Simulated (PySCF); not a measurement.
Ionisation energy of At⁶⁵⁺ by level of theory

At⁶⁵⁺ [Ar] 3d2 (3F) → At⁶⁶⁺ [Ar] 3d1 (2D), as a difference of total energies. All numbers are calculated (PySCF 2.14, scalar relativity by spin-free X2C-1e, in an even-tempered Gaussian basis (17 s from 20 bohr⁻², ratio 2.5; 13 p from 26 bohr⁻², ratio 2.5; 7 d from 26 bohr⁻², ratio 2.5; 4 f from 89 bohr⁻², ratio 2.7; 3 g from 130 bohr⁻², ratio 2.7)). Correlated levels: outer shells: [Ne] frozen; virtual orbitals above 40 to 60 times the deepest correlated orbital energy dropped. The calculations carry no spin-orbit coupling.

```csv
method,ionisation energy (eV)
UHF,7331.1
LDA,7327.9
PBE,7329.8
PBE0,7330.5
r2SCAN,7332.9
BP86,7330.6
PW91,7330.8
MP2 (outer shells),7330.7
SCS-MP2 (outer shells),7330.6
```

Spin-orbit coupling is strong in these open shells (close to jj coupling). The scalar numbers leave it out and a first-order estimate fails, so it can dominate the gap to the real levels.

Breit and QED terms and the two-electron picture change are absent.

For comparison: 7410 ± 30 eV (theoretical estimate listed by NIST; NIST Atomic Spectra Database, ionization energies).
